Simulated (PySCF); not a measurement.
Isomers of C4H5F3O2.

All values: PBE0/pcSseg-1 (PySCF) at GFN2-xTB geometries, gas phase, one conformer each.

**Question.** Rank by HOMO–LUMO gap, lowest first.
A. `[CH3:1][C:2](=[O:3])[O:4][CH2:5][C:6]([F:7])([F:8])[F:9]` with C1–C2–O4–C5 176°, C2–O4–C5–C6 -106°
B. `[O:1]=[CH:2][CH2:3][CH2:4][O:5][C:6]([F:7])([F:8])[F:9]` with O1–C2–C3–C4 0°, C2–C3–C4–O5 180°, C3–C4–O5–C6 180°
C. `[F:1][C@H:2]1[O:3][CH2:4][CH2:5][O:6][C:7]1([F:8])[F:9]` with F1–C2–O3–C4 68°, C2–O3–C4–C5 58°, O3–C4–C5–O6 -58°, C4–C5–O6–C7 54°
D. `[CH3:1][CH2:2][O:3][C:4](=[O:5])[C:6]([F:7])([F:8])[F:9]` with C1–C2–O3–C4 81°, C2–O3–C4–O5 1°
E. `[F:1][C:2]([F:3])([F:4])[C@H:5]1[CH2:6][O:7][CH2:8][O:9]1` with C2–C5–C6–O7 129°, C5–C6–O7–C8 -29°, C6–O7–C8–O9 39°, O7–C8–O9–C5 -33°

**Answer.** B (6.96 eV), D (8.14 eV), A (8.47 eV), E (9.38 eV), C (9.76 eV).

**Question.** Rank by the highest IAO charge on any atom, lowest value first.
A. `[CH3:1][CH2:2][O:3][C:4](=[O:5])[C:6]([F:7])([F:8])[F:9]` with C1–C2–O3–C4 81°, C2–O3–C4–O5 1°
B. `[F:1][C@H:2]1[O:3][CH2:4][CH2:5][O:6][C:7]1([F:8])[F:9]` with F1–C2–O3–C4 68°, C2–O3–C4–C5 58°, O3–C4–C5–O6 -58°, C4–C5–O6–C7 54°
C. `[O:1]=[CH:2][CH2:3][CH2:4][O:5][C:6]([F:7])([F:8])[F:9]` with O1–C2–C3–C4 0°, C2–C3–C4–O5 180°, C3–C4–O5–C6 180°
D. `[F:1][C:2]([F:3])([F:4])[C@H:5]1[CH2:6][O:7][CH2:8][O:9]1` with C2–C5–C6–O7 129°, C5–C6–O7–C8 -29°, C6–O7–C8–O9 39°, O7–C8–O9–C5 -33°

**Answer.** B (+0.693 e), A (+0.770 e), D (+0.794 e), C (+0.950 e).

**Question.** Rank by dipole moment, lowest first.
A. `[O:1]=[CH:2][CH2:3][CH2:4][O:5][C:6]([F:7])([F:8])[F:9]` with O1–C2–C3–C4 0°, C2–C3–C4–O5 180°, C3–C4–O5–C6 180°
B. `[CH3:1][CH2:2][O:3][C:4](=[O:5])[C:6]([F:7])([F:8])[F:9]` with C1–C2–O3–C4 81°, C2–O3–C4–O5 1°
C. `[F:1][C:2]([F:3])([F:4])[C@H:5]1[CH2:6][O:7][CH2:8][O:9]1` with C2–C5–C6–O7 129°, C5–C6–O7–C8 -29°, C6–O7–C8–O9 39°, O7–C8–O9–C5 -33°
D. `[F:1][C@H:2]1[O:3][CH2:4][CH2:5][O:6][C:7]1([F:8])[F:9]` with F1–C2–O3–C4 68°, C2–O3–C4–C5 58°, O3–C4–C5–O6 -58°, C4–C5–O6–C7 54°
E. `[CH3:1][C:2](=[O:3])[O:4][CH2:5][C:6]([F:7])([F:8])[F:9]` with C1–C2–O4–C5 176°, C2–O4–C5–C6 -106° (2,2,2-trifluoroethyl acetate)

**Answer.** C (1.37 D), E (2.41 D), A (3.03 D), D (3.19 D), B (3.43 D).

All values together:

```
             SMILES  μ (D)  HOMO (eV)  LUMO (eV)  lowest IAO charge (e)  highest IAO charge (e)  lowest Hirshfeld charge (e)  highest Hirshfeld charge (e)
  F[C@H]1OCCOC1(F)F   3.19      -8.42       1.34             -0.372 (O)              +0.693 (C)                   -0.141 (O)                    +0.220 (C)
   CCOC(=O)C(F)(F)F   3.43      -8.95      -0.81             -0.435 (C)              +0.770 (C)                   -0.234 (O)                    +0.251 (C)
   CC(=O)OCC(F)(F)F   2.41      -8.57      -0.11             -0.476 (C)              +0.806 (C)                   -0.248 (O)                    +0.255 (C)
FC(F)(F)[C@H]1COCO1   1.37      -8.15       1.23             -0.393 (O)              +0.794 (C)                   -0.152 (O)                    +0.251 (C)
     O=CCCOC(F)(F)F   3.03      -8.07      -1.10             -0.381 (O)              +0.950 (C)                   -0.209 (O)                    +0.310 (C)
```

Conformers: `[F:1][C@H:2]1[O:3][CH2:4][CH2:5][O:6][C:7]1([F:8])[F:9]` with F1–C2–O3–C4 68°, C2–O3–C4–C5 58°, O3–C4–C5–O6 -58°, C4–C5–O6–C7 54°; `[CH3:1][CH2:2][O:3][C:4](=[O:5])[C:6]([F:7])([F:8])[F:9]` with C1–C2–O3–C4 81°, C2–O3–C4–O5 1°; `[CH3:1][C:2](=[O:3])[O:4][CH2:5][C:6]([F:7])([F:8])[F:9]` with C1–C2–O4–C5 176°, C2–O4–C5–C6 -106°; `[F:1][C:2]([F:3])([F:4])[C@H:5]1[CH2:6][O:7][CH2:8][O:9]1` with C2–C5–C6–O7 129°, C5–C6–O7–C8 -29°, C6–O7–C8–O9 39°, O7–C8–O9–C5 -33°; `[O:1]=[CH:2][CH2:3][CH2:4][O:5][C:6]([F:7])([F:8])[F:9]` with O1–C2–C3–C4 0°, C2–C3–C4–O5 180°, C3–C4–O5–C6 180°.

Run times: 5 timed runs behind this (PBE0/pcSseg-1 NMR shielding; inputs of 14 atoms) took 27 s to 2 min of wall time each (median 38 s), on one thread of Arm Neoverse N1 or Intel Xeon Platinum 8488C (where recorded). Some hosts were shared, so the times are rough.
